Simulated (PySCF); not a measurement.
FS (SMILES F[S]), doublet, geometry from GFN2-xTB.

PySCF was given this input:
```python
from pyscf import gto, scf, dft, solvent

mol = gto.M(
    atom='''
S    -0.00000000   -0.00000000   -0.58553682
F     0.00000000    0.00000000    1.04095435
''',
    basis='aug-cc-pvdz',
    spin=1,
    verbose=4,
)

mf = dft.UKS(mol)
mf.xc = 'pbe'
mf = mf.PCM()
mf.with_solvent.method = 'SS(V)PE'
mf.with_solvent.eps = 46.826
mf.kernel()
mf.analyze()
```

Estimate the total energy that PBE/aug-cc-pVDZ, SS(V)PE(dimethylsulfoxide) (PySCF) returns for this input.

-497.7179 Eh

Estimate the <S^2> that PBE/aug-cc-pVDZ, SS(V)PE(dimethylsulfoxide) returns for this input.

0.752

What HOMO energy does PBE/aug-cc-pVDZ, SS(V)PE(dimethylsulfoxide) give?

-5.90 eV

Estimate the dipole moment that PBE/aug-cc-pVDZ, SS(V)PE(dimethylsulfoxide) returns for this input.

0.85 D

Estimate the nuclear repulsion energy that PBE/aug-cc-pVDZ, SS(V)PE(dimethylsulfoxide) returns for this input.

46.8503 Eh

What number of basis functions does PBE/aug-cc-pVDZ, SS(V)PE(dimethylsulfoxide) give?

50

These values belong to the state on which the SCF converged, which isn't shown to be the lowest.
